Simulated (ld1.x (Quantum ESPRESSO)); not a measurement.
Ti (Z = 22) PAW: all-electron and pseudo phase curves

titanium, PAW, made with ld1.x (Quantum ESPRESSO) 7.5 (PBEsol, scalar-relativistic). Core [Ar], reference 3d2 4s0 4p0 (charge +2). Waves: 4s (bound, empty): rcut 2.55, rcutus 2.85 bohr; 4s channel at 0.05 Ry: rcut 2.55, rcutus 2.85 bohr; 4p (bound, empty): rcut 2.25, rcutus 2.50 bohr; 4p channel at 4.05 Ry: rcut 2.25, rcutus 2.50 bohr; 3d (bound): rcut 2.25, rcutus 2.75 bohr; 3d channel at 1.2 Ry: rcut 2.25, rcutus 2.75 bohr; 4f channel at 0.1 Ry: rcut 2.90, rcutus 3.30 bohr; 4f channel at 2.25 Ry: rcut 2.90, rcutus 3.30 bohr. Local part: all-electron potential smoothed inside 2.15 bohr (lloc = -1). Core correction: Bessel-smoothed model core, default radius (core density twice the valence density). Augmentation charge: PSQ, radius 2.55 bohr.

The phase is arctan(r·u′/u) with u = r·R(r), unwrapped; energies in Ry, scanned from -3 to 5 Ry. A pole is an energy at which the radial function vanishes at the test radius. The pseudo phase is shifted by a multiple of π to meet the all-electron one at the reference energy, and phase errors are pseudo minus all-electron; the curves can meet again beyond the range given. Levels narrower than the energy grid can be missing from the lists of poles.

```json
{"channel": "s", "radius (bohr)": "3.59", "reference energy (Ry)": "-1.22", "poles, all-electron": "-0.63, 3.54", "poles, pseudo": "-0.63, 0.87, 3.60", "unbroken range about the reference energy with phases within 0.05 rad": "below 0.8", "phase error 1 Ry above the reference energy (rad)": "-0.000"}
{"channel": "p", "radius (bohr)": "3.59", "reference energy (Ry)": "-0.90", "poles, all-electron": "-0.01, 4.19", "poles, pseudo": "-0.03, 4.19", "unbroken range about the reference energy with phases within 0.05 rad": "below 1.3", "phase error 1 Ry above the reference energy (rad)": "-0.005"}
{"channel": "d", "radius (bohr)": "3.59", "reference energy (Ry)": "-1.44", "poles, all-electron": "-1.40, 1.09", "poles, pseudo": "-1.40, 1.09", "unbroken range about the reference energy with phases within 0.05 rad": "below 2.7", "phase error 1 Ry above the reference energy (rad)": "-0.010"}
{"channel": "f", "radius (bohr)": "3.59", "reference energy (Ry)": "0.10", "poles, all-electron": "1.38, 4.90", "poles, pseudo": "1.38, 4.29", "unbroken range about the reference energy with phases within 0.05 rad": "below 2.8", "phase error 1 Ry above the reference energy (rad)": "-0.001"}
```

Phases in the s channel:

```csv
E (Ry),all-electron,pseudo
-3.00,1.346,1.346
-2.52,1.295,1.295
-2.04,1.184,1.183
-1.56,0.650,0.649
-1.08,-1.280,-1.280
-0.60,-1.581,-1.581
-0.12,-1.702,-1.702
0.36,-1.831,-1.832
0.84,-2.138,-2.381
1.32,-3.587,-6.582
1.80,-4.385,-7.500
2.28,-4.562,-7.693
2.76,-4.640,-7.775
3.24,-4.689,-7.825
3.72,-4.726,-7.863
4.20,-4.761,-7.899
4.68,-4.800,-7.939
```

The run behind this took 2.1 s of wall time on one thread (processor not recorded).
